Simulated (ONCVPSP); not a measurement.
Logarithmic derivatives: Hf, ONCV

- Element: hafnium
- Generator: ONCVPSP 4.0.1
- Type: optimised norm-conserving Vanderbilt (ONCV)
- Functional: PBEsol
- Relativity: scalar-relativistic
- Frozen core: [Kr] 4d10 4f14
- Valence charge: 12
- Reference configuration: 5s2 5p6 5d2 (charge +2)
- Partial waves: 5s: rc 1.45 bohr, ncon 4, nbas 7, qcut 6.5 1/bohr, 1 projector; 5p: rc 1.25 bohr, ncon 5, nbas 8, qcut 6.5 1/bohr, 2 projectors, debl 3.5 Ha; 5d: rc 1.80 bohr, ncon 4, nbas 8, qcut 5.1 1/bohr, 2 projectors, debl 1.1 Ha
- Local potential: polynomial inside 0.80 bohr (lpopt 5, dvloc0 2 Ha)
- Core correction: Teter function fitted to the true core (icmod 2), fcfact 0.45

The phase is arctan(r·R′/R) of the radial function R(r), unwrapped; energies in Ha, scanned from -5 to 5 Ha. A pole is an energy at which the radial function vanishes at the test radius. The pseudo phase is shifted by a multiple of π to meet the all-electron one at the reference energy, and phase errors are pseudo minus all-electron; the curves can meet again beyond the range given. Levels narrower than the energy grid can be missing from the lists of poles.

| channel | radius (bohr) | reference energy (Ha) | poles, all-electron | poles, pseudo | unbroken range about the reference energy with phases within 0.05 rad | phase error 1 Ha above the reference energy (rad) |
| --- | --- | --- | --- | --- | --- | --- |
| s | 1.47 | -3.02 | -1.51 | -1.54 | below 0.8 | -0.002 |
| p | 1.27 | -1.86 | 2.82 | 2.81, 4.04 | below 3.8 | -0.000 |
| d | 1.82 | -0.61 | 1.10 | 1.10 | below 3.7 | +0.000 |

Note: ghosts flagged at negative energy: s at -391.5 eV; GHOST(+) flagged for p at 107.7 eV. A true bound ghost makes a file unfit for plane-wave use.

Phases in the s channel:

```tsv
E (Ha)	all-electron	pseudo
-4.96	0.800	0.792
-4.48	0.406	0.393
-4.00	-0.320	-0.330
-3.52	-0.939	-0.941
-3.04	-1.241	-1.241
-2.56	-1.398	-1.398
-2.08	-1.493	-1.495
-1.60	-1.560	-1.564
-1.12	-1.612	-1.619
-0.64	-1.657	-1.669
-0.16	-1.700	-1.718
0.32	-1.744	-1.773
0.80	-1.793	-1.842
1.28	-1.852	-1.939
1.76	-1.929	-2.099
2.24	-2.039	-2.414
2.72	-2.212	-3.078
3.20	-2.514	-3.824
3.68	-3.024	-4.203
4.16	-3.603	-4.384
4.64	-3.990	-4.488
```

The ONCVPSP run behind this took 3 s of wall time on one thread (processor not recorded).
